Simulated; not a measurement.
Ideal-gas functions of `FBC(F)Cl` at 298.15 K and 1 bar, from a frequency run at PBE0-D4/def2-TZVP.

Molar mass 98.29 g/mol, point group C1 (symmetry number 1), electronic degeneracy 1, moments of inertia 99.6, 165.81, 246.92 u Å². Harmonic wavenumbers (cm⁻¹, unscaled): 106, 183, 290, 337, 467, 702, 868, 998, 1075, 1119, 1207, 1311, 1431, 2668, 3122.

Use S(trans) = R[1.5 ln M + 2.5 ln T − 1.1517]; rotational temperatures θ = 24.2544 K / I; S(rot) = R[ln(√π/σ · √(T³/θAθBθC)) + 1.5]; for each mode x = 1.438777 ν̃/T, S = R[x/(eˣ − 1) − ln(1 − e⁻ˣ)] and H = RT x/(eˣ − 1); 1 cm⁻¹ = 0.0119627 kJ/mol; R = 8.31446 J/(mol·K).

Q: By hand: the entropy, in J/(mol·K).

A: Translation 166.1. Rotation: θ = 0.2435, 0.1463, 0.0982 K, giving 111.8. Vibration, mode by mode: 13.98, 9.61, 6.17, 5.13, 3.12, 1.27, 0.66, 0.39, 0.29, 0.24, 0.17, 0.11, 0.07, 0.00, 0.00, in all 41.2. Electronic 0.0. Sum 319.1 J/(mol·K).

Q: By hand: H − E and G − E in kJ/mol, counted from the electronic energy.

A: Zero-point energy ½ × 15884 × 0.0119627 = 95.0; thermal vibration 7.0; translation, rotation and pV give 4 RT = 9.9. H − E = 111.9 kJ/mol, and G − E = 111.9 − 298.15 × 319.1/1000 = 16.8 kJ/mol.

Vibration gives 13 % of the entropy, 14.0 J/(mol·K) of it from the mode under 150 cm⁻¹: soft modes count most, and the harmonic formula is weakest for them. The sum counts one conformer and one mirror image; others add a mixing term.

Wall-clock times of runs on this molecule (7 atoms): PBE0-D4/def2-TZVP relaxation, 43 s; PBE0-D4/def2-TZVP vibrational analysis, 1.9 min. They ran on 2 threads of Arm Neoverse V1. The hosts were shared, so the times are rough. The program was a development build.
